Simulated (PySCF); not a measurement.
# Levels of At²⁺ from EOM-EA-GCCSD

Reference: closed-shell At³⁺, [Xe] 4f14 5d10 6s2 6p2; 6p1/2 filled at m_j = -1/2, +1/2; one electron is added. Calculated with PySCF 2.14, two-component X2C-1e with screened spin-orbit coupling, x2c-TZVPPall-2c with one added diffuse shell each of s, p, d, f type (12s12p10d4f, 126 functions); frozen [Kr] 4d10 4f14; the 26 highest virtual spinors dropped; of the others 108 kept and the rest restored at second order. No Breit or QED terms. Binding energies in eV.

| level | Koopmans | second order | EOM-CCSD |
| --- | --- | --- | --- |
| 6p3/2 | 25.303 | 26.417 | 26.258 |
| 7s1/2 | 14.254 | 14.910 | 14.869 |
| 6d3/2 | 13.700 | 14.363 | 14.366 |
| 6d5/2 | 12.777 | 13.670 | 13.755 |
| 7p1/2 | 11.625 | 12.147 | 11.987 |
| 7p3/2 | 10.702 | 11.034 | 11.039 |
| 5f5/2 | 8.205 | 8.493 | 8.542 |

Electric-dipole lines between these computed levels:

```
lower  upper  ΔE (eV)  vacuum wavelength (nm)
6p3/2  7s1/2   11.389                   108.9
6p3/2  6d3/2   11.892                   104.3
6p3/2  6d5/2   12.503                   99.17
7s1/2  7p1/2    2.882                   430.3
7s1/2  7p3/2    3.829                   323.8
6d3/2  7p1/2    2.379                   521.2
6d3/2  7p3/2    3.327                   372.7
6d3/2  5f5/2    5.823                   212.9
6d5/2  7p3/2    2.716                   456.5
6d5/2  5f5/2    5.212                   237.9
```

Quantum defects δ = n − Z_c √(13.6057 eV / E) with Z_c = 3: 6p3/2 3.841, 7s1/2 4.130, 6d3/2 3.080, 6d5/2 3.016, 7p1/2 3.804, 7p3/2 3.669, 5f5/2 1.214.

For comparison, the ionisation energy of At²⁺ is 26.58 ± 0.05 eV (semi-empirical (NIST evaluation); NIST Atomic Spectra Database, ionization energies).

The highest levels are limited by the diffuse functions of the basis.

Time and hardware: the PySCF run behind this took 56 s on 4 threads of Intel Xeon 6975P-C. The host was shared, so the time is rough. Work shared with other runs, such as the integrals, isn't counted.
